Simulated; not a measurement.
Calculated with an electronic-structure code (gas phase, PBE0-D4/def2-TZVP geometries, no zero-point term in ΔE). CBS: MP2 limit from def2 TZ/QZ plus the TZ coupled-cluster correction, frozen cores. DFT in def2-TZVPP. HSE06 is defined as in plane-wave codes. One conformer a species, not always the lowest.

Reaction (ligand exchange at the Al–C bond): `C[CH](F)[AlH2]` + `N=C[SiH3]` → `[AlH2]/[N]=C\[SiH3]` + `CCF`

(1) Is it downhill or uphill in electronic energy at CCSD(T)/CBS, and by how much? (Best estimate.)

(2) What do these levels give: HSE06-D4, CAM-B3LYP-D4, B2PLYP, LC-ωPBE, HF/def2-TZVPP, HF/CBS(def2)? (An estimate is asked.)

(3) What do rigid-rotor, harmonic-oscillator terms from PBE0-D4/def2-TZVP frequencies (298.15 K, 1 bar) make of the CCSD(T)/CBS value? (Estimate.)

Largest T1 diagnostic among the species: 0.015.

## Answers

(1) The program gave: Downhill: ΔE = -117.5 kJ/mol.

(2) The calculation gave: HSE06-D4 -118.7, CAM-B3LYP-D4 -124.3, B2PLYP -125.0, LC-ωPBE -115.4, HF/def2-TZVPP -127.5, HF/CBS(def2) -127.6 kJ/mol.

(3) The calculation gave: ΔZPE = +3.5 kJ/mol, ΔH = -114.7 kJ/mol, ΔS = -5 J/(mol·K), ΔG = -113.0 kJ/mol.

In def2-TZVPP, CCSD(T) changes the Hartree–Fock value by +8.3 kJ/mol (the triples alone add +0.2 kJ/mol) and MP2 changes it by +3.1 kJ/mol. Leaving LDA and LC-ωPBE aside and taking each functional with its dispersion term where it has one, the values, not all of them listed here, spread over 11.4 kJ/mol, from B97M-V to revPBE-D4. LDA lies −6.2 kJ/mol from PBE without D4.

Wall-clock times of runs on species here (8 to 10 atoms): HSE06-D4/def2-TZVPP single point, 1.7 s; PBE0-D4/def2-TZVPP single point (4 runs), 1.6 to 4.2 s each; B97M-V/def2-TZVPP single point (4 runs), 5.5 to 14 s each; PBE0-D4/def2-TZVP vibrational analysis (4 runs), 30 s to 2.8 min each. They ran on 2 threads of Arm Neoverse V1 or Arm Neoverse V2 (where recorded). Some hosts were shared, and the program was a development build.
